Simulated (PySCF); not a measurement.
A species of formula C5H7O2P has this rotational fingerprint, computed with CAM-B3LYP/def2-SVPD in PySCF (dipole) on a GFN2-xTB geometry, gas phase:

* Rotational constants: A = 2394, B = 1545, C = 1178 MHz
* Dipole components: |μa| = 0.08 D, |μb| = 2.28 D, |μc| = 1.78 D
* Inertial defect: -109.46 u·Å²
* κ: -0.40

Question: Which candidate fits, each taken in the one conformer that was computed?
A. `[CH3:1][O:2][c:3]1[o:4][cH:5][p:6][c:7]1[CH3:8]` with C1–O2–C3–O4 -2°
B. `[CH2:1]=[CH:2][P@:3]1(=[O:4])[CH:5]=[C:6]1[O:7][CH3:8]` with C1–C2–P3–O4 -1°, C5–C6–O7–C8 174°
C. `[CH:1]#[C:2][P@:3](=[O:4])([OH:5])/[CH:6]=[CH:7]/[CH3:8]` with C2–P3–O5–H 113°, C2–P3–C6–C7 -123°
D. `[CH:1]#[C:2][P@:3](=[O:4])([OH:5])[C:6](=[CH2:7])[CH3:8]` with C2–P3–O5–H 110°, C2–P3–C6–C7 -3°
E. `[CH2:1]=[CH:2][P@:3](=[O:4])([OH:5])[C:6]#[C:7][CH3:8]` with C1–C2–P3–O4 -8°, C2–P3–O5–H 135°

Answer: D. It is C#C[P@](=O)(O)C(=C)C, an asymmetric top, point group C1. The candidates at the same level (rigid rotor, commonest isotopes):

```json
{"SMILES": "C#C[P@](=O)(O)C(=C)C", "A (MHz)": "2394", "B (MHz)": "1545", "C (MHz)": "1178", "μa (D)": "0.08", "μb (D)": "2.28", "μc (D)": "1.78", "Δ (u·Å²)": "-109.46", "point group": "C1", "rotor": "asymmetric top"}
{"SMILES": "C#C[P@](=O)(O)/C=C/C", "A (MHz)": "2613", "B (MHz)": "1097", "C (MHz)": "945.8", "μa (D)": "1.19", "μb (D)": "2.02", "μc (D)": "1.78", "Δ (u·Å²)": "-119.84", "point group": "C1", "rotor": "asymmetric top"}
{"SMILES": "C=C[P@](=O)(O)C#CC", "A (MHz)": "2703", "B (MHz)": "1021", "C (MHz)": "898.3", "μa (D)": "2.24", "μb (D)": "1.75", "μc (D)": "2.01", "Δ (u·Å²)": "-119.50", "point group": "C1", "rotor": "asymmetric top"}
{"SMILES": "C=C[P@]1(=O)C=C1OC", "A (MHz)": "2900", "B (MHz)": "1148", "C (MHz)": "1067", "μa (D)": "0.82", "μb (D)": "2.98", "μc (D)": "2.38", "Δ (u·Å²)": "-140.86", "point group": "C1", "rotor": "near-prolate asymmetric top"}
{"SMILES": "COc1ocpc1C", "A (MHz)": "2967", "B (MHz)": "1504", "C (MHz)": "1011", "μa (D)": "2.08", "μb (D)": "0.56", "μc (D)": "0.06", "Δ (u·Å²)": "-6.38", "point group": "–", "rotor": "asymmetric top"}
```

`C=C[P@](=O)(O)C#CC` has B 34 % too low; `C=C[P@]1(=O)C=C1OC` has B 26 % too low; `COc1ocpc1C` has A 24 % too high; `C#C[P@](=O)(O)/C=C/C` has B 29 % too low. No structure here is proved a minimum.

Cost: 5 timed runs behind this (TDDFT CAM-B3LYP/def2-SVPD; inputs of 15 atoms) took 58 s to 2.2 min of wall time each (median 2 min), on one thread of Intel Xeon Platinum 8488C (where recorded). Some hosts were shared with other jobs, which can slow a run.
